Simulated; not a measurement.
`CC(C)C=O` + `B[SeH]` → `B[Se]C=O` + `CCC`  (substitution at a C–C bond)

Isolated molecules relaxed with PBE0-D4/def2-TZVP; ΔE leaves out vibrations. CCSD(T)/CBS is the MP2 limit (def2-TZVPP, def2-QZVPP) plus CCSD(T) − MP2 in def2-TZVPP, frozen cores. DFT in def2-TZVPP. HSE06 is defined as in plane-wave codes. For Se outer-core shells are correlated without core-valence functions, which leaves a few kJ/mol of doubt a bond. Scalar relativity is left out up to krypton. Each species was taken in one conformer, which may not be the lowest.

(1) Is it downhill or uphill in electronic energy at CCSD(T)/CBS, and by how much? (An estimate is asked.)

(2) What do these levels give: PBE-D4, PBE0-D4, ωB97X-V, ωB97M-V, PBE, PBE0, HSE06, CAM-B3LYP, LC-ωPBE, CCSD(T)/def2-SVP, SCS-MP2/def2-TZVPP, CCSD/def2-TZVPP? (An estimate is asked.)

Largest T1 diagnostic among the species: 0.016.

## Answers

(1) The program gave: Nearly level: ΔE = +0.02 eV.

(2) The calculation gave: PBE-D4 -0.15, PBE0-D4 -0.04, ωB97X-V 0.05, ωB97M-V 0.04, PBE -0.16, PBE0 -0.05, HSE06 -0.06, CAM-B3LYP 0.02, LC-ωPBE 0.06, CCSD(T)/def2-SVP 0.18, SCS-MP2/def2-TZVPP 0.00, CCSD/def2-TZVPP 0.06 eV.

At CCSD(T), def2-SVP lies +0.17 eV from the extrapolated value and def2-TZVPP +0.01 eV. From PBE to PBE0 (25 % exact exchange), in def2-TZVPP and without D4, ΔE moves by +0.11 eV.

Wall-clock times of runs on species here (5 to 13 atoms): PBE0-D4/def2-TZVPP single point (4 runs), 1.2 to 4.1 s each on 2 to 4 threads; CCSD(T)/def2-QZVPP single point, 3.2 min on 2 threads. They ran on Arm Neoverse V1 or Intel Xeon Platinum 8375C (where recorded). Some hosts were shared, so the times are rough. The program was a development build.
